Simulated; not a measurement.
Species: neutral roentgenium. Configuration: [Rn] 5f14 6d10 7s1 (a chosen configuration; the ground configuration is not known).

Calculated with a radial shooting solver on a logarithmic mesh with Libxc functionals: Dirac Kohn-Sham, PBEsol, spin-unpolarised, spherical densities, point nucleus.

Energy parts (eV):
part                       energy
total                 -1260863.58
kinetic                1823506.39
electron-nucleus      -3516410.73
Hartree                 450612.84
exchange-correlation    -18572.07

Orbitals (lengths in bohr, moments of r in powers of bohr):
| orbital | occ. | eigenvalue (eV) | <r^4> |
|---|---|---|---|
| 1s1/2 | 2 | -188102.8 | 6.456e-08 |
| 2s1/2 | 2 | -38051.53 | 7.808e-06 |
| 2p1/2 | 2 | -36834.56 | 4.154e-06 |
| 2p3/2 | 4 | -26483.84 | 0.00001223 |
| 3s1/2 | 2 | -10151.90 | 0.0002826 |
| 3p1/2 | 2 | -9615.223 | 0.0002312 |
| 3p3/2 | 4 | -7116.727 | 0.0005033 |
| 3d3/2 | 4 | -6364.399 | 0.0003033 |
| 3d5/2 | 6 | -5935.294 | 0.0003692 |
| 4s1/2 | 2 | -2876.001 | 0.005337 |
| 4p1/2 | 2 | -2625.188 | 0.005206 |
| 4p3/2 | 4 | -1916.234 | 0.01017 |
| 4d3/2 | 4 | -1551.729 | 0.009669 |
| 4d5/2 | 6 | -1436.902 | 0.01136 |
| 4f5/2 | 6 | -958.0750 | 0.009379 |
| 4f7/2 | 8 | -924.4351 | 0.01011 |
| 5s1/2 | 2 | -733.3505 | 0.07817 |
| 5p1/2 | 2 | -624.2466 | 0.08662 |
| 5p3/2 | 4 | -422.7713 | 0.1690 |
| 5d3/2 | 4 | -271.2586 | 0.2268 |
| 5d5/2 | 6 | -242.8013 | 0.2696 |
| 5f5/2 | 6 | -65.3363 | 0.6340 |
| 5f7/2 | 8 | -59.5165 | 0.7046 |
| 6s1/2 | 2 | -126.3720 | 1.423 |
| 6p1/2 | 2 | -88.4157 | 1.972 |
| 6p3/2 | 4 | -48.1236 | 4.809 |
| 6d3/2 | 4 | -8.1739 | 24.80 |
| 6d5/2 | 6 | -5.4464 | 40.22 |
| 7s1/2 | 1 | -8.5977 | 87.93 |
| 7p1/2 | 0 | -2.3546 | 404.6 |

The highest occupied level is 6d5/2 at -5.446 eV. The density falls to 0.001 e/bohr^3 at r = 4.36 bohr. Summed over all electrons, <r^2> = 78.62 bohr^2, which gives a Langevin (diamagnetic) susceptibility term of -62.3 x 10^-6 cm^3/mol.

Time and hardware: the run behind this took 0.29 s on one thread (processor not recorded).
